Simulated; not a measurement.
## Competing steps

Reactants: C₂H₇BO₂ ([CH3][O][B]([CH3])[OH]) (brackets give SMILES or just the links). Saddle points were found for several chosen steps; others may exist. Gas-phase electronic energies, without zero-point energy, by CCSD(T) at an estimated basis limit (MP2 extrapolated from triple and quadruple zeta, plus CCSD(T) − MP2 in triple zeta); the program, def2-TZVPP and QZVPP, frozen cores, on PBE0-D4/def2-TZVP structures. Extrapolation: Hartree–Fock as exp(−7.88 √X), correlation as X^−2.97. No counterpoise correction.

**Question.** Rank the steps by the energy of their saddle points, lowest first, and give each saddle's height above the lowest. (Judge from chemistry; the value comes from the calculation.)
A. ring closure by C–H transfer, to C₂H₅BO ([CH3][B]1[CH2][O]1) + H₂O, still joined by a dative B–O bond (breaks or loosens B–O, C–H; forms B–C, H–O)
B. 1,2-elimination, to CH₃BO ([CH3][B][O]) + CH₄O ([CH3][OH]) (breaks or loosens B–O, H–O; forms H–O)

**Answer.** By the calculation: B (0.0 kJ/mol), A (144.1 kJ/mol). Heights count from the lowest.

The lowest of these saddles lies at 213.6 kJ/mol relative to the reactant.

**Question.** Does the lowest of these saddles lead to the lowest end structure (the products still in contact)? (A judgement: the text doesn't fix the answer.)

**Answer.** By the calculation: Yes. Relative to the reactant, the ends lie at 149.1 (CH₃BO ([CH3][B][O]) + CH₄O ([CH3][OH])); 276.2 (C₂H₅BO ([CH3][B]1[CH2][O]1) + H₂O) kJ/mol.

The T1 diagnostic stays at or below 0.014.

For scale, one of the runs: CCSD(T)/def2-TZVPP, 253 basis functions, launched by `dft run in.yaml --threads 4 --pin off --events-out ev --progress --plain --max-ram 9574MiB`. The run took 3.2 min on 4 CPU threads of an Arm Neoverse V1 (shared host), with 6 GiB of host memory at its peak.
